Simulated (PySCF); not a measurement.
C₃H₈NO (SMILES C[NH+](C)C=O), charge +1, singlet, geometry from GFN2-xTB.

Here is a job for PySCF.
```python
from pyscf import gto, scf, solvent

mol = gto.Mole()
mol.atom = '''
    C    -0.46076594    1.58970404   -0.28731487
    N    -0.24561673    0.31436950    0.43040290
    C    -1.30060950   -0.67551899    0.13688629
    C     1.13359149   -0.22755127    0.08322980
    O     1.25932452   -1.28631403   -0.39214914
    H    -0.44241684    1.41072677   -1.36165242
    H     0.31300490    2.31265550   -0.03359061
    H    -1.42973558    2.00845871   -0.02018713
    H    -0.24926365    0.51032060    1.44060337
    H    -1.31288209   -0.89058250   -0.93055655
    H    -1.10449526   -1.60331243    0.67207582
    H    -2.27128850   -0.28696994    0.43598164
    H     1.90850166    0.50882628    0.32489120
'''
mol.basis = '6-31g'
mol.charge = 1
mol.verbose = 4
mol.build()

mf = scf.RHF(mol)
mf = mf.PCM()
mf.with_solvent.method = 'SS(V)PE'
mf.with_solvent.eps = 7.4257
mf.kernel()
```

Q: What does this run give for the nuclear repulsion energy, total energy, number of basis functions, HOMO-LUMO gap, HOMO energy?

A: 
The nuclear repulsion energy comes out as 192.3582 Eh. The total energy is -247.283542 Ha, the number of basis functions is 61 and the HOMO-LUMO gap is 16.32 eV. The HOMO energy comes out as -14.43 eV.
